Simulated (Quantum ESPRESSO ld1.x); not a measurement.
The run below uses ld1.x (Quantum ESPRESSO 7.5).

```
 &input
    zed=93.0,
    iswitch=1,
    rel=1,
    lsd=1,
    dft='PZ',
    config='[Rn] 5f3',
    verbosity='high',
    prefix='ld1',
    max_out_wfc=37,
    file_charge='ld1.rho',
 /
```

Output (excerpt):

```
     Program LD1 v.7.5 starts

     --------------------------- All-electron run ----------------------------

     scalar relativistic calculation

     atomic number is 93.00
     dft =PZ   lsd =1 sic =0 latt =0  beta=0.20 tr2=1.0E-14
     Exchange-correlation= PZ
                           (   1   1   0   0   0   0   0)
     mesh =2143 r(mesh) =  99.82319 a.u. xmin = -8.00 dx = 0.00800
     1 Ry =  13.60569312 eV, c = 137.03599908

     n l     nl                  e(Ry)          e(Ha)          e(eV)
     1 0     1S 1( 1.00)   -8759.661497349   -4379.830748675-119181.2661942
     2 0     2S 1( 1.00)   -1647.133473710    -823.566736855 -22410.3925759
     2 1     2P 1( 3.00)   -1363.190137620    -681.595068810 -18547.1466808
     3 0     3S 1( 1.00)    -419.592379392    -209.796189696  -5708.8451508
     3 1     3P 1( 3.00)    -341.044218927    -170.522109463  -4640.1429841
     4 0     4S 1( 1.00)    -109.795316048     -54.897658024  -1493.8413765
     4 1     4P 1( 3.00)     -84.158536642     -42.079268321  -1145.0352232
     3 2     3D 1( 5.00)    -274.209079244    -137.104539622  -3730.8045837
     5 0     5S 1( 1.00)     -26.898311322     -13.449155661   -365.9701694
     5 1     5P 1( 3.00)     -18.902074398      -9.451037199   -257.1758236
     4 2     4D 1( 5.00)     -58.829636244     -29.414818122   -800.4179773
     6 0     6S 1( 1.00)      -6.468011257      -3.234005628    -88.0017763
     5 2     5D 1( 5.00)     -10.611956961      -5.305978481   -144.3830298
     4 3     4F 1( 7.00)     -32.110170792     -16.055085396   -436.8811299
     6 1     6P 1( 3.00)      -4.433468974      -2.216734487    -60.3204183
     5 3     5F 1( 3.00)      -3.120694797      -1.560347398    -42.4592157
     1 0     1S 2( 1.00)   -8759.661616401   -4379.830808201-119181.2678140
     2 0     2S 2( 1.00)   -1647.132293975    -823.566146987 -22410.3765248
     2 1     2P 2( 3.00)   -1363.189082622    -681.594541311 -18547.1323268
     3 0     3S 2( 1.00)    -419.569730975    -209.784865488  -5708.5370033
     3 1     3P 2( 3.00)    -341.020836398    -170.510418199  -4639.8248486
     4 0     4S 2( 1.00)    -109.778305306     -54.889152653  -1493.6099336
     4 1     4P 2( 3.00)     -84.142859857     -42.071429928  -1144.8219297
     3 2     3D 2( 5.00)    -274.190266215    -137.095133108  -3730.5486194
     5 0     5S 2( 1.00)     -26.820870559     -13.410435279   -364.9165341
     5 1     5P 2( 3.00)     -18.803622477      -9.401811238   -255.8363170
     4 2     4D 2( 5.00)     -58.812508668     -29.406254334   -800.1849447
     6 0     6S 2( 1.00)      -6.352004885      -3.176002443    -86.4234292
     5 2     5D 2( 5.00)     -10.493405002      -5.246702501   -142.7700483
     4 3     4F 2( 7.00)     -32.086045580     -16.043022790   -436.5528897
     6 1     6P 2( 3.00)      -4.343847782      -2.171923891    -59.1010599
     5 3     5F 2( 0.00)      -3.000276465      -1.500138232    -40.8208409

     final scf error:  7.8E-15 reached in  21 iterations

     Etot =  -57500.879704 Ry,  -28750.439852 Ha, -782339.323550 eV
     Total magnetization:    3.00 Bohr mag.

     Ekin =   68021.343866 Ry,   34010.671933 Ha,  925477.530454 eV
     Encl = -145694.204476 Ry,  -72847.102238 Ha,-1982270.635895 eV
     Eh   =   21103.591654 Ry,   10551.795827 Ha,  287128.991840 eV
     Exc  =    -931.610748 Ry,    -465.805374 Ha,  -12675.209949 eV
```

Run on one thread of a shared host, so times are rough (Intel(R) Xeon(R) Processor @ 2.60GHz): 0.83 s of CPU time, 0.87 s wall, 21 iterations on 2143 mesh points.
